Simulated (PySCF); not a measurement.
Input for PySCF:
```python
from pyscf import gto, scf, cc

mol = gto.M(
    atom='''
C     2.27253644    0.67598561    0.36250803
C     1.28823335    0.09990011   -0.01183907
C     0.14581674   -0.59566508   -0.46698693
C    -1.07121678   -0.26503741   -0.12975325
C    -2.27616866    0.05985493    0.20225071
H     3.13040488    1.18152419    0.69141800
H     0.32960355   -1.43728700   -1.12527059
H    -2.85747924    0.75982189   -0.37773600
H    -2.75773569   -0.35428804    1.07451162
''',
    basis='def2-svp',
    verbose=4,
    max_memory=1800,
)

mf = scf.RHF(mol)
mf.kernel()

mycc = cc.CCSD(mf, frozen=5)
mycc.kernel()
et = mycc.ccsd_t()
print('E(CCSD(T)) = %.10f' % (mycc.e_tot + et))
```

### Question
What SCF-reference HOMO-LUMO gap does CCSD(T)/def2-SVP in PySCF give?

### Answer
12.55 eV

### Question
Give the T1 diagnostic at the level CCSD(T)/def2-SVP.

### Answer
0.013

### Question
Estimate the MP2 correlation energy that CCSD(T)/def2-SVP returns for this input.

### Answer
-0.6298 Eh

### Question
What total energy does CCSD(T)/def2-SVP give?

### Answer
-192.0885 Eh

### Question
What is the computed nuclear repulsion energy (CCSD(T)/def2-SVP)?

### Answer
125.1462 Eh
